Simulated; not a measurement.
Ds I, 110 electrons, occupied as [Rn] 5f14 6d9 7s1 (a chosen configuration; the ground configuration is not known).

All-electron calculation, scalar-relativistic Kohn-Sham, PBE, spin-polarised, spherical densities, finite nucleus; open shells are filled with parallel spins first (spin-orbit coupling, left out, can overturn this in heavy ions); Fermi nuclear charge, rms radius 6.05 fm (estimated from 0.836 A^(1/3) + 0.57 fm). Program: a radial shooting solver on a logarithmic mesh with Libxc functionals.

Energy parts (Ry):
total: -89348.6275
kinetic: 116410.3268
electron-nucleus: -236488.7022
Hartree: 32048.2779
exchange-correlation: -1318.5300

Orbitals (lengths in bohr, moments of r in powers of bohr; r(max) is where P^2 peaks; r(90%) holds 90 % of the orbital's charge):
1s up: occ. 1; eigenvalue (Ry) -13444.25; r(max) 0.005536; <r^4> 6.990e-08; r(90%) 0.0193
1s down: occ. 1; eigenvalue (Ry) -13444.25; r(max) 0.005536; <r^4> 6.990e-08; r(90%) 0.0193
2s up: occ. 1; eigenvalue (Ry) -2711.955; r(max) 0.03555; <r^4> 8.617e-06; r(90%) 0.0674
2s down: occ. 1; eigenvalue (Ry) -2711.952; r(max) 0.03555; <r^4> 8.617e-06; r(90%) 0.0674
2p up: occ. 3; eigenvalue (Ry) -2064.434; r(max) 0.03264; <r^4> 0.00001009; r(90%) 0.0700
2p down: occ. 3; eigenvalue (Ry) -2064.431; r(max) 0.03264; <r^4> 0.00001009; r(90%) 0.0700
3s up: occ. 1; eigenvalue (Ry) -722.6496; r(max) 0.1026; <r^4> 0.0003060; r(90%) 0.164
3s down: occ. 1; eigenvalue (Ry) -722.6483; r(max) 0.1026; <r^4> 0.0003060; r(90%) 0.164
3p up: occ. 3; eigenvalue (Ry) -549.4014; r(max) 0.1106; <r^4> 0.0004420; r(90%) 0.180
3p down: occ. 3; eigenvalue (Ry) -549.4001; r(max) 0.1106; <r^4> 0.0004420; r(90%) 0.180
3d up: occ. 5; eigenvalue (Ry) -439.9477; r(max) 0.09151; <r^4> 0.0003550; r(90%) 0.171
3d down: occ. 5; eigenvalue (Ry) -439.9458; r(max) 0.09151; <r^4> 0.0003550; r(90%) 0.171
4s up: occ. 1; eigenvalue (Ry) -203.7564; r(max) 0.2274; <r^4> 0.005734; r(90%) 0.339
4s down: occ. 1; eigenvalue (Ry) -203.7540; r(max) 0.2274; <r^4> 0.005734; r(90%) 0.339
4p up: occ. 3; eigenvalue (Ry) -147.6506; r(max) 0.2531; <r^4> 0.009133; r(90%) 0.381
4p down: occ. 3; eigenvalue (Ry) -147.6483; r(max) 0.2531; <r^4> 0.009133; r(90%) 0.381
4d up: occ. 5; eigenvalue (Ry) -105.9787; r(max) 0.2558; <r^4> 0.01112; r(90%) 0.402
4d down: occ. 5; eigenvalue (Ry) -105.9760; r(max) 0.2558; <r^4> 0.01112; r(90%) 0.402
4f up: occ. 7; eigenvalue (Ry) -66.69312; r(max) 0.2160; <r^4> 0.01026; r(90%) 0.396
4f down: occ. 7; eigenvalue (Ry) -66.69051; r(max) 0.2160; <r^4> 0.01026; r(90%) 0.396
5s up: occ. 1; eigenvalue (Ry) -51.41703; r(max) 0.4546; <r^4> 0.08449; r(90%) 0.661
5s down: occ. 1; eigenvalue (Ry) -51.41179; r(max) 0.4546; <r^4> 0.08449; r(90%) 0.661
5p up: occ. 3; eigenvalue (Ry) -32.86915; r(max) 0.5186; <r^4> 0.1527; r(90%) 0.767
5p down: occ. 3; eigenvalue (Ry) -32.86430; r(max) 0.5186; <r^4> 0.1527; r(90%) 0.767
5d up: occ. 5; eigenvalue (Ry) -17.85362; r(max) 0.5714; <r^4> 0.2672; r(90%) 0.884
5d down: occ. 5; eigenvalue (Ry) -17.84836; r(max) 0.5714; <r^4> 0.2670; r(90%) 0.884
5f up: occ. 7; eigenvalue (Ry) -4.09548; r(max) 0.6395; <r^4> 0.7556; r(90%) 1.14
5f down: occ. 7; eigenvalue (Ry) -4.08599; r(max) 0.6394; <r^4> 0.7487; r(90%) 1.14
6s up: occ. 1; eigenvalue (Ry) -8.68122; r(max) 0.9110; <r^4> 1.586; r(90%) 1.37
6s down: occ. 1; eigenvalue (Ry) -8.66311; r(max) 0.9106; <r^4> 1.576; r(90%) 1.37
6p up: occ. 3; eigenvalue (Ry) -3.88682; r(max) 1.110; <r^4> 4.274; r(90%) 1.76
6p down: occ. 3; eigenvalue (Ry) -3.85025; r(max) 1.108; <r^4> 4.207; r(90%) 1.76
6d up: occ. 5; eigenvalue (Ry) -0.44884; r(max) 1.498; <r^4> 39.23; r(90%) 3.02
6d down: occ. 4; eigenvalue (Ry) -0.38140; r(max) 1.488; <r^4> 41.21; r(90%) 3.04
7s up: occ. 1; eigenvalue (Ry) -0.61852; r(max) 2.221; <r^4> 99.91; r(90%) 3.89
7s down: occ. 0; eigenvalue (Ry) -0.54312; r(max) 2.224; <r^4> 110.0; r(90%) 3.98

The highest occupied level is 6d down at -5.189 eV. The configuration is held as typed, so some empty levels lie below it. Spin moment in Bohr magnetons: 2. Summed over all electrons, <r^2> = 79.50 bohr^2, which gives a Langevin (diamagnetic) susceptibility term of -63 x 10^-6 cm^3/mol. The density falls to 0.001 e/bohr^3 at r = 4.43 bohr. The spin density at the nucleus is 1224 e/bohr^3 (1s 4, 2s -1, 3s 1, 4s 1, 5s 1, 6s -32, 7s 1250).

Timing: the calculation behind this took 0.24 s of wall time on one thread (processor not recorded).
